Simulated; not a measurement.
The radon ion Rn+, 85 electrons, occupied as [Hg] 6p5. Calculated with a radial shooting solver on a logarithmic mesh with Libxc functionals: scalar-relativistic Kohn-Sham, LDA (Slater exchange, VWN5 correlation), spin-polarised, spherical densities, finite nucleus; open shells are filled with parallel spins first (spin-orbit coupling, left out, can overturn this in heavy ions); Fermi nuclear charge, rms radius 5.6915 fm.

Unscreened Slater integrals over Kohn-Sham orbitals (eV). They are taken over the spin-up orbitals.

\begin{tabular}{lr}
integral & value \\ \hline
F0(6p,6p) & 10.485 \\
F2(6p,6p) & 5.6887 \\
F0(6p,6s) & 11.605 \\
G1(6p,6s) & 7.1298 \\
F0(6p,5d) & 12.931 \\
F2(6p,5d) & 4.0873 \\
G1(6p,5d) & 1.3744 \\
G3(6p,5d) & 1.2311 \\
F0(6s,6s) & 13.355 \\
F0(6s,5d) & 15.809 \\
G2(6s,5d) & 2.9982 \\
F0(5d,5d) & 22.769 \\
F2(5d,5d) & 12.005 \\
F4(5d,5d) & 8.0961 \\
\end{tabular}

Derived for the open shells (J is the average intra-shell exchange parameter used in DFT+U). 6p: J = F2/5 = 1.138 eV.

Cost: the run behind this took 0.31 s (wall time) on one thread (processor not recorded).
